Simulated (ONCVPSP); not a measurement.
**silicon (Si): excitation energies, all-electron against ONCV**

* Element: silicon (Si)
* Generator: ONCVPSP 4.0.1
* Type: optimised norm-conserving Vanderbilt (ONCV)
* Functional: LDA (Perdew-Wang 92)
* Relativity: scalar-relativistic
* Frozen core: [Ne]
* Valence charge: 4
* Reference configuration: 3s2 3p1 (charge +1)
* Partial waves: 3s: rc 1.80 bohr, ncon 3, nbas 8, qcut 4.2 1/bohr, 1 projector; 3p: rc 1.80 bohr, ncon 4, nbas 7, qcut 3.8 1/bohr, 1 projector; d scattering state at 0.22 Ha: rc 1.65 bohr, ncon 4, nbas 7, qcut 5.1 1/bohr, 2 projectors, debl 3.2 Ha
* Local potential: polynomial inside 1.60 bohr (lpopt 5, dvloc0 2 Ha)
* Core correction: Teter function, fcfact 4.5, rcfact 1.6

Energies are relative to the spin-unpolarised reference configuration 3s2 3p1; without spin polarisation the order of configurations can differ from experiment.

```
valence configuration  charge  ΔE all-electron (eV)  error AE − PS (meV)
              3s2 3p2       0                -7.823                 -0.2
              3s2 3p0      +2                16.108                 -6.6
              3s1 3p0      +3                50.246                 -101
              3s1 3p2      +1                 7.414                 -3.8
```

Levels in the configuration 3s1 3p2:

```json
{"level": "3s", "all-electron (eV)": "-19.839", "pseudo (eV)": "-19.852"}
{"level": "3p", "all-electron (eV)": "-12.368", "pseudo (eV)": "-12.374"}
```

Run time: the ONCVPSP run behind this took 2.2 s (wall time) on one thread (processor not recorded).
